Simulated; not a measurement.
Values are calculated unless marked as measured or tabulated.
Species: Rf+. Configuration: [Rn] 5f14 6d1 7s2. Level of theory: scalar-relativistic Kohn-Sham, PBEsol, spin-polarised, spherical densities, finite nucleus; open shells are filled with parallel spins first (spin-orbit coupling, left out, can overturn this in heavy ions); Fermi nuclear charge, rms radius 5.95 fm (estimated from 0.836 A^(1/3) + 0.57 fm) (a radial shooting solver on a logarithmic mesh with Libxc functionals).

Radial electron density D(r) = 4 pi r^2 rho(r):

```
   r/bohr * D(r) (the largest magnitude, 209, reaches the edge; | marks zero)
0.0007894 |        *
 0.001096 |            *
 0.001509 |                 *
 0.002095 |                       *
 0.002885 |                              *
 0.004005 |                                    *
 0.005559 |                                        *
 0.007656 |                                        *
  0.01063 |                                     *
  0.01475 |                                   *
  0.02032 |                                        *
   0.0282 |                                                   *
  0.03915 |                                                      *
  0.05392 |                                             *
  0.07485 |                                              *
   0.1031 |                                                      *
   0.1431 |                                        *
   0.1986 |                                     *
   0.2735 |                                      *
   0.3797 |                   *
   0.5271 |               *
    0.726 |            *
    1.008 |      *
    1.399 |  *
    1.927 |*
    2.674 *
    3.683 *
    5.113 *
    7.097 *
    9.774 *
```

D(r) has 5 maxima, at r = 0.00652, 0.0350, 0.101, 0.241, 0.549 bohr, and minima at 0.0141, 0.0623, 0.173, 0.479 bohr, inside which lie 1.80, 10.66, 30.29, 63.31 electrons.

Time and hardware: the run behind this took 0.32 s on one thread (processor not recorded).
